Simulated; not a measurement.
Spin polarisation of the 5f9 shell in Bk+. Start: [Rn] 5f(up 4.5, down 4.5) 7s(up 0.5, down 0.5); electrons of 5f are moved from spin down to spin up, other shells keep equal spins. All-electron calculation, scalar-relativistic Kohn-Sham, LDA (Slater exchange, Perdew-Wang correlation), spin-polarised, spherical densities, finite nucleus; Fermi nuclear charge, rms radius of each element as measured or else 0.836 A^(1/3) + 0.57 fm. Program: a radial shooting solver on a logarithmic mesh with Libxc functionals.

moment (Bohr magnetons) = 0: E - E(0) (eV) 0.000; e(5f up) (eV) -10.344; e(5f down) (eV) -10.344; 7s down minus up (eV) 0.000; 6p down minus up (eV) 0.000
moment (Bohr magnetons) = 1: E - E(0) (eV) -0.127; e(5f up) (eV) -10.589; e(5f down) (eV) -10.081; 7s down minus up (eV) 0.063; 6p down minus up (eV) 0.356
moment (Bohr magnetons) = 2: E - E(0) (eV) -0.509; e(5f up) (eV) -10.816; e(5f down) (eV) -9.799; 7s down minus up (eV) 0.127; 6p down minus up (eV) 0.713
moment (Bohr magnetons) = 3: E - E(0) (eV) -1.144; e(5f up) (eV) -11.023; e(5f down) (eV) -9.497; 7s down minus up (eV) 0.192; 6p down minus up (eV) 1.070
moment (Bohr magnetons) = 4: E - E(0) (eV) -2.034; e(5f up) (eV) -11.211; e(5f down) (eV) -9.177; 7s down minus up (eV) 0.257; 6p down minus up (eV) 1.430
moment (Bohr magnetons) = 5: E - E(0) (eV) -3.179; e(5f up) (eV) -11.378; e(5f down) (eV) -8.835; 7s down minus up (eV) 0.324; 6p down minus up (eV) 1.791

At moment 5 the spin-polarisation energy is -3.179 eV and the 5f exchange splitting 2.543 eV, that is 0.509 eV per Bohr magneton; E = -I m^2/4 would give I = 0.509 eV.

Timing: 6 timed runs behind this needed 0.32 to 0.35 s of wall time each (median 0.34 s), on one thread (processor not recorded).
